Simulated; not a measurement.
Reactions of C₃H₉BO, SMILES `BOC(C)C`.

Computed with an electronic-structure code on PBE0-D4/def2-TZVP structures; ΔE is electronic, products minus reactants. CCSD(T)/CBS is the MP2 limit (def2-TZVPP, def2-QZVPP) plus CCSD(T) − MP2 in def2-TZVPP, frozen cores. This one scheme is used for every species. DFT in def2-TZVPP. def2 core potentials past Kr. For Hf, In outer-core shells are correlated without core-valence functions, which leaves a few kJ/mol of doubt a bond. One conformer a species, not always the lowest. Close contacts that the SMILES don't draw, and that count in the energies: S···B 2.35 Å in `CB(C)CS`.

| reaction | ωB97X-V (kcal/mol) | CCSD(T)/CBS(def2) (kcal/mol) |
| --- | --- | --- |
| `BOC(C)C` + `[NH2][Hf]([F])([Cl])[Cl]` → `CC(C)[NH][Hf]([F])([Cl])[Cl]` + `BO` | -0.6 | -2.0 |
| `BOC(C)C` + `CB(C)CS` → `CC(C)OBS` + `CB(C)C` | -29.2 | -28.3 |
| `BOC(C)C` + `CNBF` → `CN(C)BF` + `BOCC` | 8.5 | 8.9 |
| `BOC(C)C` + `C=N[SiH2]Cl` → `C/C=N\[SiH2]Cl` + `BOCC` | -1.4 | -0.6 |
| `BOC(C)C` + `[OH][InH2]` → `CC(C)[O][InH2]` + `BO` | 2.6 | 2.0 |

Largest T1 diagnostic: 0.017, for `[OH][InH2]`.

Wall-clock times of runs on species here: PBE0-D4/def2-TZVP vibrational analysis (11 runs), 13 s to 2.8 min each. They ran on 2 to 4 threads of various AMD EPYC, Arm Neoverse and Intel Xeon processors (where recorded), plus one NVIDIA H100 GPU for 2 of the runs. Some shared hosts and GPUs; development build.
